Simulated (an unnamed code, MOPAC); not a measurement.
Molecule: BeCl, charge 0, multiplicity 2. SMILES: [Be][Cl]
Structure (B3LYP-D3(BJ)/def2-TZVP (unnamed code) minimum search):
```
Be
Cl 1 1.8163
```
Charge 0, spin multiplicity 2.

Wanted: vertical electron affinity to the singlet, in eV. Set-up: no spin-orbit coupling; each state is the SCF solution reached for its charge and spin; non-relativistic; 6-311+G** with 5d, 6d on Na to Ar in the unnamed code; UHF or UKS for open shells. Ab initio and DFT rows: single points at B3LYP-D3(BJ) geometries (unnamed code). Semi-empirical rows: differences of heats of formation at the shared geometry for vertical values. The spin state of an ion or metal species was assumed, not searched.

```tsv
species	coefficient	E at B3LYP/6-311+G** (unnamed code), Eh	E at B3LYP/def2-TZVPD (unnamed code), Eh	heat of formation at PM3 (MOPAC), kcal/mol
charge -1, singlet	-1	-475.03016	-475.02723	-28.03
charge 0, doublet	+1	-474.99010	-474.98884	6.14
```

 1 Eh = 27.2114 eV and 1 eV = 23.0605 kcal/mol.

Work the quantity out at each level.


- B3LYP/6-311+G**: the sum of coefficient times E is 0.04006 Eh, or 1.090 eV. Result: 1.09 eV.
- B3LYP/def2-TZVPD: the sum of coefficient times E is 0.03839 Eh, or 1.045 eV. Result: 1.04 eV.
- PM3: the sum of coefficient times heat of formation is 34.17 kcal/mol, or 1.48 eV.
